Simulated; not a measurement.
All-electron atom: Rn XXXV in [Kr] 4d10 4f6.

All-electron calculation, Dirac Kohn-Sham, BLYP, spin-unpolarised, spherical densities, finite nucleus; open shells fill j = l - 1/2 first; Fermi nuclear charge, rms radius 5.6915 fm. Program: a radial shooting solver on a logarithmic mesh with Libxc functionals.

Energy parts (Ry):
| part | energy |
|---|---|
| total | -46000.5313 |
| kinetic | 54699.1934 |
| electron-nucleus | -112410.1331 |
| Hartree | 12461.6214 |
| exchange-correlation | -751.2130 |

Orbitals (lengths in bohr, moments of r in powers of bohr; <r^-3> diverges for s and p1/2; r(max) is where P^2 peaks; r(90%) holds 90 % of the orbital's charge):
orbital,occ.,eigenvalue (Ry),r(90%),<r^-3>,<r^4>,r(max)
1s1/2,2,-7321.136,0.0277,-,2.787e-07,0.009126
2s1/2,2,-1406.510,0.0984,-,0.00003907,0.05366
2p1/2,2,-1357.518,0.0857,-,0.00002273,0.03889
2p3/2,4,-1155.266,0.0982,27720,0.00003888,0.04707
3s1/2,2,-412.7289,0.239,-,0.001378,0.1509
3p1/2,2,-390.4498,0.230,-,0.001181,0.1402
3p3/2,4,-344.3796,0.254,6735,0.001738,0.1565
3d3/2,4,-308.0894,0.228,1187,0.001117,0.1210
3d5/2,6,-298.4334,0.234,948.4,0.001251,0.1254
4s1/2,2,-160.5473,0.490,-,0.02503,0.3315
4p1/2,2,-150.6562,0.492,-,0.02520,0.3273
4p3/2,4,-137.7473,0.532,1927,0.03458,0.3567
4d3/2,4,-121.7569,0.534,325.2,0.03429,0.3428
4d5/2,6,-119.1967,0.545,255.6,0.03731,0.3511
4f5/2,6,-98.98325,0.527,65.07,0.03180,0.2939
4f7/2,0,-98.27757,0.532,61.78,0.03296,0.2972
5s1/2,0,-83.08716,0.884,-,0.2731,0.6356
5p1/2,0,-78.68882,0.903,-,0.2949,0.6444
5p3/2,0,-74.10121,0.960,700.3,0.3768,0.6899

The highest occupied level is 4f5/2 at -1346.7 eV. The electron density at the nucleus is 3.757e+06 e/bohr^3. The density falls to 0.001 e/bohr^3 at r = 1.09 bohr.

Timing: the calculation behind this took 0.11 s of wall time on one thread (processor not recorded).
